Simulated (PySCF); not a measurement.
Order these species by their calculated properties.

All species are isolated and taken at one optimised geometry, non-relativistic unless stated. Electronic properties by PySCF.

The conformers computed, where there is a choice (atom-mapped SMILES and torsion angles):
- `[CH:1]#[C:2][CH2:3][CH:4]=[O:5]`: C2–C3–C4–O5 143°
- `[O:1]=[CH:2][CH2:3][CH2:4][C:5]([F:6])([F:7])[F:8]`: O1–C2–C3–C4 15°, C2–C3–C4–C5 88°, C3–C4–C5–F6 -176°
- `[F:1][C:2]([F:3])([F:4])[C@@H:5]1[CH2:6][CH2:7][O:8]1`: F1–C2–C5–C6 171°
- `[CH3:1][O:2]/[C:3]([F:4])=[CH:5]\[CH:6]([F:7])[F:8]`: C1–O2–C3–F4 0°, C3–C5–C6–F7 -121°
- `[CH3:1]/[C:2](=[CH:3]/[CH2:4][Cl:5])[S@:6]([CH3:7])=[O:8]`: C2–C3–C4–Cl5 95°, C1–C2–S6–C7 88°
- `[O:1]=[CH:2][C:3]1=[CH:4][CH2:5]1`: O1–C2–C3–C4 1°
- `[CH2:1]=[CH:2]/[P:3]=[P:4]/[c:5]1[cH:6][cH:7][cH:8][o:9]1`: C1–C2–P3–P4 180°, P3–P4–C5–C6 0°
- `[H]/[N:3]=[C:2](\[CH3:1])[C@H:4]([CH3:5])[F:6]`: C1–C2–C4–C5 98°

Question: Rank by electronic spatial extent ⟨r²⟩ about the centre of nuclear charge, highest first (PBE0/def2-SVPD at GFN2-xTB geometries).
A. `CC1(F)CNC1`
B. `O=c1cc1F`
C. `FC(CCC=O)(F)F`
D. `FC(F)(F)[C@@H]1CCO1`
E. `C#CCC=O`

Answer: C (950 bohr²), D (839 bohr²), A (526 bohr²), E (478 bohr²), B (357 bohr²).

Question: Give the two extremes of that set in Å².

Answer: `O=c1cc1F`: 100 Å²; `O=CCCC(F)(F)F`: 266 Å².

Question: Rank by static isotropic polarisability, lowest first (PBE0/def2-SVPD at GFN2-xTB geometries).
A. `C/C(=C/CCl)[S@](C)=O`
B. `CO/C(F)=C\C(F)F`
C. `C1=COC=C1`
D. `C#CCC=O`
E. `FC(F)(F)[C@@H]1CCO1`

Answer: C (46.2 au), D (48.7 au), E (51.7 au), B (58.3 au), A (100.7 au).

Question: Give the two extremes of that set as polarisability volumes in Å³.

Answer: `c1ccoc1`: 6.85 Å³; `C/C(=C/CCl)[S@](C)=O`: 14.92 Å³.

Question: Rank by lowest singlet excitation, highest first (TDDFT PBE0/def2-SVPD at GFN2-xTB geometries).
A. `CO/C(F)=C\C(F)F`
B. `O=CC1=CC1`
C. `C=C/P=P/c1ccco1`
D. `FC(CCC=O)(F)F`
E. `C#CCC=O`
F. `C/C(=C/CCl)[S@](C)=O`

Answer: A (6.52 eV), F (4.60 eV), D (4.44 eV), E (4.31 eV), B (3.29 eV), C (3.02 eV).

Question: Rank by lowest triplet excitation (Tamm–Dancoff), lowest first (TDA PBE0/def2-SVPD at GFN2-xTB geometries).
A. `c1(/P=P/C=C)ccco1`
B. `FC(F)(F)[C@@H]1CCO1`
C. `c1ccoc1`
D. `c1c(c1F)=O`

Answer: A (1.48 eV), C (4.04 eV), D (4.42 eV), B (6.80 eV).

Question: Rank by dipole moment, lowest first (PBE0/def2-SVPD at GFN2-xTB geometries).
A. `C#CCC=O`
B. `CC1(F)CNC1`
C. `CO/C(=C\C(F)F)F`
D. `C=C/P=P/c1ccco1`

Answer: B (0.86 D), D (1.11 D), A (2.39 D), C (4.23 D).

Question: By how much do the two ends of that ranking differ?

Answer: By 3.37 D, between `CO/C(F)=C\C(F)F` and `CC1(F)CNC1`.

Question: Rank by HOMO energy, lowest first (PBE0/def2-SVPD at GFN2-xTB geometries).
A. `[H]/N=C(\C)[C@H](C)F`
B. `C(/[S@](C)=O)(C)=C/CCl`
C. `c1ccoc1`
D. `O=CCCC(F)(F)F`
E. `CO/C(F)=C\C(F)F`

Answer: D (-7.97 eV), A (-7.56 eV), E (-7.33 eV), B (-6.95 eV), C (-6.69 eV).

Question: By how much do the two ends of that ranking differ?

Answer: By 1.28 eV, between `c1ccoc1` and `O=CCCC(F)(F)F`.

Cost: 11 timed runs behind this (TDDFT PBE0/def2-SVPD; inputs of 6 to 17 atoms) took 6.5 to 67 s of wall time each (median 27 s), on one thread of various Arm Neoverse and Intel Xeon processors (where recorded). Some hosts were shared with other jobs, which can slow a run.
